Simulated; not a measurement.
Values are calculated unless marked as measured or tabulated.
Es, configuration [Rn] 5f11 7s2 (the NIST ground configuration). Code: a radial shooting solver on a logarithmic mesh with Libxc functionals. Model: scalar-relativistic Kohn-Sham, r2SCAN, spin-polarised, spherical densities, finite nucleus; open shells are filled with parallel spins first (spin-orbit coupling, left out, can overturn this in heavy ions); meta-GGA in the generalised Kohn-Sham scheme; Fermi nuclear charge, rms radius 5.85 fm (estimated from 0.836 A^(1/3) + 0.57 fm). Some entries of the table are withheld. Estimate them.

orbital,occ.,eigenvalue (eV),<1/r> (bohr^-1)
1s down,1,-139136.1,140.8
1s up,1,-139136.1,140.8
2s down,1,-26814.73,33.28
2s up,1,-26814.73,33.28
2p up,3,-21651.70,26.56
2p down,3,-21651.69,26.56
3s up,1,-6942.167,12.18
3s down,1,-6941.578,12.18
3p up,3,-5528.855,10.32
3p down,3,-5528.226,10.32
3d up,5,-4435.010,9.471
3d down,5,-4434.528,9.472
4s up,1,-1850.311,5.332
4s down,1,-1850.046,5.330
4p up,3,-1388.730,4.600
4p down,3,-1388.575,4.599
4d up,5,-969.9267,4.147
4d down,5,-969.7221,4.147
4f up,7,-544.4619,3.804
4f down,7,-543.9880,3.804
5s up,1,-424.3593,2.444
5s down,1,-422.7884,2.450
5p up,3,-278.0487,2.085
5p down,3,-275.8731,2.090
5d up,5,-135.3675,1.753
5d down,5,-132.7961,1.757
6s up,1,(1),1.039
6s down,1,(2),1.030
6p up,3,-26.0293,0.7978
6p down,3,-24.8220,0.7864
5f up,7,-5.6908,1.183
7s up,1,-4.1544,(3)
7s down,1,-4.0225,(4)
5f down,4,-3.3933,1.162

Answer. 
(1) 6s up eigenvalue (eV): -60.2411
(2) 6s down eigenvalue (eV): -58.3034
(3) 7s up <1/r> (bohr^-1): 0.3174
(4) 7s down <1/r> (bohr^-1): 0.3107

Cost: the calculation behind this took 0.69 s of wall time on one thread (processor not recorded).
